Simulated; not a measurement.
Harmonic frequencies (cm⁻¹) at PBE0-D4/def2-TZVP from the program: 117, 326, 342, 415, 488, 524, 617, 634, 652, 691, 699, 768, 840, 873, 1933, 2115, 2118, 2678.

Task: Which molecule is it?
A. `O[CH2][GaH2]`
B. `[CH3][GeH2][C]#CF`
C. `N=C([SiH3])Cl`
D. `[BH]1[AlH][O][GeH2]1`

Result: D.

Wall times of runs on species here: PBE0-D4/def2-TZVP vibrational analysis (4 runs), 62 s to 4.1 min each. They ran on 2 to 4 threads of various AMD EPYC and Intel Xeon processors. Shared hosts; development build.
